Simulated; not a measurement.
Sn(SH)Me3 (C₃H₁₀SSn), relaxed as a singlet with RKS PBE-D4/def2-SVP, starting from the GFN2-xTB geometry. Force threshold 0.02 eV/Å.

In the def2 sets Sn takes a core potential; there is no spin–orbit coupling.

Start:

Cartesian coordinates in Å:
```
Sn 0.1200 -0.1690 0.1449
S 0.7539 -2.2699 1.2167
H -0.1562 -3.0042 0.6005
C 0.5535 -0.3521 -2.0138
H 0.4161 0.6084 -2.4951
H -0.1135 -1.0748 -2.4710
H 1.5780 -0.6777 -2.1579
C 1.3603 1.3614 1.1128
H 1.0750 2.3471 0.7625
H 2.4056 1.1898 0.8809
H 1.2280 1.3135 2.1878
C -2.0353 0.1418 0.5116
H -2.2414 0.0692 1.5737
H -2.6179 -0.6074 -0.0137
H -2.3260 1.1240 0.1604
```

```tsv
step	energy (eV)	largest force component (eV/Å)	SCF passes
1	-19926.5300	1.109	19
2	-19926.5869	0.429	19
3	-19926.6511	0.461	18
4	-19926.6605	0.051	20
5	-19926.6609	0.017	19
```

Force components are those of the run's own axes.

End:

Cartesian coordinates in Å:
```
Sn 0.110 -0.181 0.143
S 0.775 -2.281 1.250
H -0.134 -3.026 0.559
C 0.537 -0.335 -1.983
H 0.352 0.641 -2.474
H -0.111 -1.102 -2.448
H 1.596 -0.623 -2.124
C 1.339 1.328 1.098
H 1.066 2.331 0.714
H 2.407 1.138 0.881
H 1.181 1.305 2.193
C -2.006 0.157 0.501
H -2.205 0.125 1.589
H -2.607 -0.626 0.001
H -2.301 1.148 0.102
```

By distances, no bond broke or formed. The bond that changes most is S2–H3, from 1.32 to 1.36 Å (atoms count from 1).

No frequencies were taken in this run, so the end may be a saddle point.

Run time 11 s (2 threads of AMD EPYC 7R13 on a shared host).
